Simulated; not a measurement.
Spin states of W(O)Cl4, started from a rough parent molecule geometry. Each multiplicity (1, 3) was relaxed separately from this start (or a copy with other small noise):

```xyz
6

W      0.0870    -0.0495    -0.0709
O      1.5300    -0.4845    -0.8321
Cl     0.4624    -0.5217     2.1199
Cl    -1.2459     0.7846    -1.6977
Cl    -1.2150    -1.8625    -0.0804
Cl     0.3815     2.1337     0.5612
```

Charge 0. Energies are electronic, without zero-point terms. Runs at multiplicity 5 are not shown (unconverged, doubtful or too high), so this orders the listed states alone. The multiplicity alone is fixed; the spatial state is the one that the search reached.

**Question.** Give the order of the spin states from r2SCAN/def2-TZVP with def2 ECPs (unrestricted).

**Answer.** Singlet < triplet. The singlet lies lowest; the triplet follows 44.7 kcal/mol above it.

```
state    ΔE (kcal/mol)  <S²>  point group                                                          bonding  Hessian
-------  -------------  ----  -----------  ---------------------------------------------------------------  -------
singlet            0.0  0.00          C4v  same bonds, square pyramidal, O at the apex, trans Cl/Cl, Cl/Cl  minimum
triplet           44.7  2.01          C4v            same bonds, distorted square pyramidal, O at the apex  minimum
```

- singlet: distances W1–O2 1.681 Å, W1–Cl3 2.297 Å, W1–Cl4 2.297 Å, W1–Cl5 2.297 Å, W1–Cl6 2.297 Å; angles at W1 87, 87, 87, 87, 104, 104, 104, 104, 152, 153°.
- triplet: distances W1–O2 1.680 Å, W1–Cl3 2.343 Å, W1–Cl4 2.343 Å, W1–Cl5 2.343 Å, W1–Cl6 2.343 Å; angles at W1 84, 85, 85, 85, 108, 108, 108, 108, 144, 144°.

Spin–orbit coupling is left out, which matters for heavy atoms.
